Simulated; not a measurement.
Isolated molecules relaxed with PBE0-D4/def2-TZVP; ΔE leaves out vibrations. CCSD(T)/CBS adds triple-zeta CCSD(T) − MP2 to the extrapolated MP2 energy (def2 sets, frozen cores). This one scheme is used for every species. Functionals use def2-TZVPP. B3LYP here is the variant with VWN-RPA as its local correlation; programs differ in this. HSE06 is defined as in plane-wave codes. For Ga outer-core shells are correlated without core-valence functions, which leaves a few kJ/mol of doubt a bond. Scalar relativity is left out up to krypton. Each species was taken in one conformer, which may not be the lowest. Close contacts that the SMILES don't draw, and that count in the energies: Ga···O 2.21 Å in `OB[NH][GaH2]`.

`[CH3][AlH][O][SiH2][GaH2]` + `NBO` → `OB[NH][GaH2]` + `[CH3][AlH][O][SiH3]`  (cleavage of the Ga–Si bond)

```csv
level,ΔE (kJ/mol),difference from CCSD(T)/CBS
LDA (SPW92),-25.8,12.0
PBE-D4,-12.5,25.3
revPBE-D4,-13.3,24.5
BLYP-D4,-18.5,19.3
r2SCAN-D4,-30.4,7.4
B97M-V,-27.5,10.3
PBE0-D4,-19.4,18.4
B3LYP-D4,-23.6,14.2
r2SCAN0-D4,-32.2,5.6
HSE06-D4,-19.0,18.8
BHLYP-D4,-31.8,6.0
CAM-B3LYP-D4,-32.0,5.8
ωB97X-V,-34.0,3.8
ωB97M-V,-34.6,3.2
B2PLYP,-34.2,3.6
PBE-QIDH,-36.4,1.4
PBE,-11.4,26.4
revPBE,-5.7,32.1
BLYP,-14.7,23.1
r2SCAN,-30.3,7.5
PBE0,-18.7,19.1
B3LYP,-21.6,16.2
r2SCANh,-31.1,6.7
r2SCAN0,-32.2,5.6
HSE06,-18.6,19.2
BHLYP,-31.8,6.0
CAM-B3LYP,-31.7,6.1
LC-ωPBE,-29.5,8.3
RPA@PBE/def2-TZVPP,-45.1,-7.3
MP2/def2-SVP,-57.5,-19.7
CCSD/def2-SVP,-49.2,-11.4
CCSD(T)/def2-SVP,-50.8,-13.0
HF/def2-TZVPP,-39.4,-1.6
MP2/def2-TZVPP,-50.5,-12.7
SCS-MP2/def2-TZVPP,-50.2,-12.4
CCSD/def2-TZVPP,-41.7,-3.9
HF/def2-QZVPP,-39.4,-1.6
MP2/def2-QZVPP,-47.3,-9.5
MP2/CBS(def2),-45.0,-7.2
CCSD/CBS(def2),-36.2,1.6
CCSD(T)/CBS,-37.8,0
```

Largest T1 diagnostic among the species: 0.013.

Leaving LDA and LC-ωPBE aside and taking each functional with its dispersion term where it has one, the values spread over 23.9 kJ/mol, from PBE-QIDH to PBE-D4. LDA lies −14.4 kJ/mol from PBE without D4. At CCSD(T), def2-SVP lies −13.0 kJ/mol from the extrapolated value and def2-TZVPP −5.4 kJ/mol.

CCSD(T)/CBS has its own doubt, a few kJ/mol and more with outer-core shells, so smaller differences from it don't rank the levels.

Wall-clock times of runs on species here (7 to 13 atoms): LC-wPBE/def2-TZVPP single point (3 runs), 1.6 to 3.2 s each on 2 threads, plus one NVIDIA H100 GPU for one of the runs; CAM-B3LYP-D4/def2-TZVPP single point (4 runs), 2.2 to 7.5 s each on 2 threads, plus one NVIDIA H100 GPU for one of the runs; wB97X-V/def2-TZVPP single point (4 runs), 3.5 to 14 s each on 2 threads, plus one NVIDIA H100 GPU for one of the runs; PBE0-D4/def2-TZVP vibrational analysis (4 runs), 62 s to 3.6 min each on 2 threads, plus one NVIDIA H100 GPU for one of the runs. They ran on AMD EPYC 7R13 or Arm Neoverse V2 (where recorded). Some hosts and some GPUs were shared with other jobs. The program was a development build.
